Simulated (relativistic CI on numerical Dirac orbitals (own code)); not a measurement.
# Line list: Electric-dipole lines, Fm59+

Method of calculation: Dirac-Coulomb-Breit CI, orbitals from a KLI potential per configuration, model QED, unscaled Slater integrals (own radial code, finite nucleus).

Configuration list (outside the closed core [Ar] 3d10): 4s²4p⁶4d⁵, 4s²4p⁶4d⁴4f, 4s²4p⁵4d⁶, 4s²4p⁵4d⁵4f, 4s4p⁶4d⁶, 4s4p⁶4d⁵4f, 4s²4p⁶4d⁴5s, 4s²4p⁶4d³4f5s, 4s²4p⁶4d⁴5p, 4s²4p⁶4d⁴5d, 4s²4p⁵4d⁵5s, 4s²4p⁶4d⁴5f, 4p⁶4d⁶4f, 4s²4p⁶4d³5s5p, 4s4p⁶4d⁴4f5s, 4s²4p⁶4d⁴5g, 4s²4p⁶4d⁴6s, 4p⁶4d⁷, 4p⁵4d⁸, 4p⁵4d⁷4f, 4s²4p⁶4d³5s², 4s²4p⁶4d²4f5s², 4s²4p⁵4d³4f5s², 4s4p⁶4d³4f5s². Double excitations out of closed p, d and f shells are left out; levels of such configurations are missing from the list, as are those of other unlisted configurations, and high levels can miss mixing partners. These lack a partner that the ground configuration has and come out too high: 4s²4p⁵4d⁵5s.

```csv
λ vac (nm),Lower,Upper,A (s⁻¹),E lower (eV),E upper (eV)
2.7079,4s²4p⁶4d⁵ ⁴D3/2 [5],4s²4p⁶4d⁴4f ²D°3/2 [274],3.60e+12,87.724,545.580
2.7156,4s²4p⁶4d⁵ ²D5/2 [1],4s²4p⁶4d⁴4f ²F°5/2 [106],3.88e+12,0.000,456.559
2.7241,4s²4p⁶4d⁵ ²D5/2 [1],4s²4p⁶4d⁴4f ²P°3/2 [104],3.82e+12,0.000,455.138
2.7251,4s²4p⁶4d⁵ ²D5/2 [1],4s²4p⁶4d⁴4f ²F°5/2 [103],5.10e+12,0.000,454.963
2.7258,4s²4p⁶4d⁵ ²G9/2 [6],4s²4p⁶4d⁴4f ²H°9/2 [275],1.78e+12,90.768,545.624
2.7291,4s²4p⁶4d⁵ ⁴G7/2 [3],4s²4p⁶4d⁴4f ²G°7/2 [266],1.25e+12,86.272,540.568
2.7310,4s²4p⁶4d⁵ ⁴G7/2 [3],4s²4p⁶4d⁴4f ⁴G°7/2 [264],1.70e+12,86.272,540.263
2.7315,4s²4p⁶4d⁵ ⁶S5/2 [2],4s²4p⁶4d⁴4f ⁴P°3/2 [236],4.68e+12,79.245,533.145
2.7348,4s²4p⁶4d⁵ ⁴G7/2 [3],4s²4p⁶4d⁴4f ⁴P°5/2 [262],1.93e+12,86.272,539.621
2.7382,4s²4p⁶4d⁵ ²D5/2 [1],4s²4p⁵4d⁶ ²D°3/2 [98],4.34e+12,0.000,452.802
2.7388,4s²4p⁶4d⁵ ²H11/2 [4],4s²4p⁶4d⁴4f ²H°11/2 [263],3.22e+12,87.227,539.917
2.7412,4s²4p⁶4d⁵ ²D5/2 [7],4s²4p⁶4d⁴4f ²F°7/2 [276],2.05e+12,93.643,545.933
2.7451,4s²4p⁶4d⁵ ⁶S5/2 [2],4s²4p⁶4d⁴4f ⁶P°5/2 [230],6.71e+12,79.245,530.907
2.7455,4s²4p⁶4d⁵ ⁴G7/2 [3],4s²4p⁶4d⁴4f ⁴D°5/2 [253],3.49e+12,86.272,537.865
2.7457,4s²4p⁶4d⁵ ²D5/2 [1],4s²4p⁵4d⁶ ⁴F°7/2 [95],1.84e+12,0.000,451.551
2.7463,4s²4p⁶4d⁵ ²H11/2 [4],4s²4p⁶4d⁴4f ²H°11/2 [256],1.84e+12,87.227,538.680
2.7506,4s²4p⁶4d⁵ ²D5/2 [1],4s²4p⁶4d⁴4f ²G°7/2 [94],2.14e+12,0.000,450.758
2.7506,4s²4p⁶4d⁵ ²D3/2 [10],4s²4p⁶4d⁴4f ²F°5/2 [306],5.04e+12,108.920,559.667
2.7521,4s²4p⁶4d⁵ ²D5/2 [7],4s²4p⁶4d⁴4f ²F°5/2 [271],3.59e+12,93.643,544.155
2.7541,4s²4p⁶4d⁵ ⁶S5/2 [2],4s²4p⁶4d⁴4f ²G°7/2 [226],2.30e+12,79.245,529.424
2.7548,4s²4p⁶4d⁵ ²F7/2 [8],4s²4p⁶4d⁴4f ²F°7/2 [276],1.93e+12,95.864,545.933
2.7567,4s²4p⁶4d⁵ ²F7/2 [8],4s²4p⁶4d⁴4f ²H°9/2 [275],5.23e+12,95.864,545.624
2.7583,4s²4p⁶4d⁵ ²G9/2 [6],4s²4p⁶4d⁴4f ⁴G°7/2 [264],2.79e+12,90.768,540.263
2.7604,4s²4p⁶4d⁵ ²G9/2 [6],4s²4p⁶4d⁴4f ²H°11/2 [263],2.52e+12,90.768,539.917
2.7642,4s²4p⁶4d⁵ ²G9/2 [6],4s²4p⁶4d⁴4f ⁴G°9/2 [260],1.95e+12,90.768,539.300
2.7657,4s²4p⁶4d⁵ ²F7/2 [8],4s²4p⁶4d⁴4f ²F°5/2 [271],2.47e+12,95.864,544.155
2.7685,4s²4p⁶4d⁵ ⁴D3/2 [5],4s²4p⁶4d⁴4f ²F°5/2 [245],3.97e+12,87.724,535.569
2.7717,4s²4p⁶4d⁵ ²D5/2 [1],4s²4p⁵4d⁶ ⁴D°7/2 [92],3.14e+12,0.000,447.319
2.7754,4s²4p⁶4d⁵ ²H11/2 [4],4s²4p⁶4d⁴4f ²I°13/2 [239],5.19e+12,87.227,533.960
2.7793,4s²4p⁶4d⁵ ⁴G11/2 [13],4s²4p⁶4d⁴4f ²I°13/2 [400],1.95e+12,170.854,616.960
2.7810,4s²4p⁶4d⁵ ⁴G11/2 [13],4s²4p⁶4d⁴4f ⁴G°11/2 [399],2.47e+12,170.854,616.684
2.7873,4s²4p⁶4d⁵ ⁴G7/2 [3],4s²4p⁶4d⁴4f ²G°9/2 [231],3.75e+12,86.272,531.083
2.7876,4s²4p⁶4d⁵ ²F7/2 [8],4s²4p⁶4d⁴4f ²G°9/2 [267],1.46e+12,95.864,540.642
2.7905,4s²4p⁶4d⁵ ⁴G11/2 [13],4s²4p⁶4d⁴4f ²I°13/2 [395],2.09e+12,170.854,615.158
2.7913,4s²4p⁶4d⁵ ²H11/2 [4],4s²4p⁶4d⁴4f ⁴G°11/2 [232],2.53e+12,87.227,531.415
2.7933,4s²4p⁶4d⁵ ²H11/2 [4],4s²4p⁶4d⁴4f ²G°9/2 [231],1.76e+12,87.227,531.083
2.7945,4s²4p⁶4d⁵ ²H11/2 [4],4s²4p⁶4d⁴4f ⁴H°13/2 [229],1.16e+12,87.227,530.896
2.7961,4s²4p⁶4d⁵ ²D3/2 [10],4s²4p⁶4d⁴4f ²D°3/2 [292],4.25e+12,108.920,552.342
2.7978,4s²4p⁶4d⁵ ⁴G7/2 [3],4s²4p⁶4d⁴4f ²G°7/2 [226],1.88e+12,86.272,529.424
2.8039,4s²4p⁶4d⁵ ²D5/2 [7],4s²4p⁶4d⁴4f ²F°7/2 [247],2.59e+12,93.643,535.829
2.8063,4s²4p⁶4d⁵ ²I13/2 [15],4s²4p⁶4d⁴4f ²K°15/2 [398],5.96e+12,174.300,616.101
2.8137,4s²4p⁶4d⁵ ²G9/2 [6],4s²4p⁶4d⁴4f ⁴G°11/2 [232],2.17e+12,90.768,531.415
2.9517,4s²4p⁶4d⁵ ⁶S5/2 [2],4s²4p⁶4d⁴4f ⁴D°7/2 [162],1.17e+12,79.245,499.282
2.9888,4s²4p⁶4d⁵ ²H11/2 [4],4s²4p⁶4d⁴4f ²G°9/2 [165],8.95e+11,87.227,502.059
3.1512,4s²4p⁶4d⁵ ²I13/2 [15],4s²4p⁵4d⁶ ²H°11/2 [316],1.71e+12,174.300,567.754
```

Terms are leading LS components. Brackets give the number of a level in order of energy, since labels repeat. The list gives strong lines, with weight on those to low levels, without lines whose two gauges differ by over a factor of 2.5, among the lowest 400 of 10805 levels, so that lines to higher ones, which can be the strongest, are missing. Levels whose partners in the same complex of configurations lie outside the list can be far off, and so can their lines. Rates are taken at the computed energies, electric ones in the length gauge.

At this charge energies of transitions that change n are usually good to better than 1 %, and those within a shell (Δn = 0) to a few per cent.

LS names give the leading component of a level, which can be under half, so a name can repeat, a term be missing and a line seem to break the LS rules.

Run time: the run behind this took 16 s of wall time on one thread of Intel Xeon Platinum 8375C (Ice Lake). The host was shared, so the time is rough.
